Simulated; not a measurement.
All-electron atom: Hs V in [Rn] 5f14 6d4.

Method: Dirac Kohn-Sham, BLYP, spin-unpolarised, spherical densities, point nucleus; open shells fill j = l - 1/2 first; computed with a radial shooting solver on a logarithmic mesh with Libxc functionals.

Energy parts (Ry):
| part | energy |
|---|---|
| total | -85926.7257 |
| kinetic | 120032.1978 |
| electron-nucleus | -235308.6432 |
| Hartree | 30660.0576 |
| exchange-correlation | -1310.3380 |

Orbitals (lengths in bohr, moments of r in powers of bohr; <r^-3> diverges for s and p1/2):
orbital,occ.,eigenvalue (Ry),<1/r>,<r^4>,<r^-3>
1s1/2,2,-12829.31,173.9,7.714e-08,-
2s1/2,2,-2563.374,45.85,9.518e-06,-
2p1/2,2,-2480.468,45.51,5.137e-06,-
2p3/2,4,-1828.612,27.52,0.00001386,64340
3s1/2,2,-681.0799,16.13,0.0003421,-
3p1/2,2,-644.2217,15.95,0.0002816,-
3p3/2,4,-487.8497,11.16,0.0005763,17180
3d3/2,4,-434.9533,11.06,0.0003496,3104
3d5/2,6,-407.1577,10.30,0.0004209,2132
4s1/2,2,-192.1876,6.860,0.006499,-
4p1/2,2,-175.0105,6.717,0.006379,-
4p3/2,4,-131.1272,5.085,0.01186,4942
4d3/2,4,-105.7011,4.916,0.01141,867.4
4d5/2,6,-98.38305,4.646,0.01330,575.4
4f5/2,6,-64.93277,4.427,0.01129,154.5
4f7/2,8,-62.81419,4.326,0.01213,140.9
5s1/2,2,-49.93097,3.146,0.09778,-
5p1/2,2,-42.56246,3.021,0.1096,-
5p3/2,4,-30.38812,2.388,0.2050,1362
5d3/2,4,-20.03043,2.178,0.2853,212.2
5d5/2,6,-18.28316,2.066,0.3376,137.6
6s1/2,2,-10.75081,1.358,1.918,-
6p1/2,2,-8.29386,1.236,2.715,-
5f5/2,6,-6.34270,1.651,0.9472,25.11
5f7/2,8,-6.01186,1.606,1.056,22.38
6p3/2,4,-6.00342,0.9711,5.876,240.0
6d3/2,4,-3.31063,0.7374,17.69,23.71
6d5/2,0,-3.12041,0.6966,21.54,14.84

The highest occupied level is 6d3/2 at -45.043 eV. For comparison, the ionisation energy in NIST's Atomic Spectra Database is 51.2 eV (semi-empirical). In exact Kohn-Sham theory the highest level is minus the ionisation energy, but local and semilocal functionals leave it too shallow, through self-interaction and a potential that decays too fast; potentials with the right tail come closer. The density falls to 0.001 e/bohr^3 at r = 3.40 bohr. Summed over all electrons, <r^2> = 47.52 bohr^2, which gives a Langevin (diamagnetic) susceptibility term of -37.6 x 10^-6 cm^3/mol.

Beside tabulated values, note that spin-unpolarised runs miss the spin-polarisation part of the exchange energy of open shells.

Run time: the calculation behind this needed 0.22 s on one thread (processor not recorded).
